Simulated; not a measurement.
Delta-SCF ionisation energy (eV) across the periodic table, ions of charge +1 in their NIST ground configurations, period by period with the f blocks last; some elements are not shown. All-electron calculation, Dirac Kohn-Sham, BLYP, spin-unpolarised, spherical densities, finite nucleus; open shells fill j = l - 1/2 first; Fermi nuclear charge, rms radius of each element as measured or else 0.836 A^(1/3) + 0.57 fm. Program: a radial shooting solver on a logarithmic mesh with Libxc functionals.

Li 79.607  Be 18.090  B 25.350  C 24.183  N 28.886  O 33.581  F 38.372  Ne 43.244
Mg 15.215  Al 19.215  Si 15.917  P 19.047  S 22.081  Cl 25.229  Ar 28.427
K 31.685  Ca 11.958  Sc 12.904  Ti 13.714  V 14.879  Cr 16.020  Mn 15.762  Fe 16.376  Co 19.290  Ni 20.292  Cu 21.260  Zn 18.657  Ga 21.239  Ge 15.623  As 18.040  Se 19.996  Br 22.354  Kr 24.722
Rb 27.110  Sr 11.125  Zr 13.029  Nb 14.029  Mo 15.232  Tc 14.946  Ru 17.919  Rh 19.226  Pd 20.516  Ag 21.794  Cd 17.297  In 19.322  Sn 14.378  Sb 16.333  Te 17.338  I 19.192  Xe 21.039
Cs 22.886  Ba 10.061  Lu 14.286  Hf 15.453  Ta 14.943  W 15.614  Re 16.281  Os 16.899  Ir 17.480  Pt 19.242  Au 20.453  Hg 19.070  Tl 20.806  Pb 14.864  Bi 16.625  Po 15.668  At 17.297  Rn 18.905
Fr 20.499  Ra 10.189  Lr 14.826  Rf 14.302  Db 16.748  Sg 17.611  Bh 18.431  Hs 19.354
La 10.820  Ce 9.696  Pr 10.718  Nd 10.884  Pm 11.042  Sm 11.195  Eu 11.348  Gd 12.169  Tb 11.649  Dy 11.798  Ho 11.947  Er 12.097  Tm 12.247  Yb 12.399
Ac 11.858  Th 12.016  Pa 12.750  U 12.196  Np 10.435  Pu 11.775  Am 11.947  Cm 11.196  Bk 12.276  Cf 12.436  Es 12.595  Fm 12.754  Md 12.915  No 13.076

Spin polarisation and multiplet splitting are left out, so open shells lie too high by an amount that depends on their filling.

Run times: 208 timed runs behind this took 0.03 to 5.2 s of wall time each (median 0.17 s), on one thread (processor not recorded).
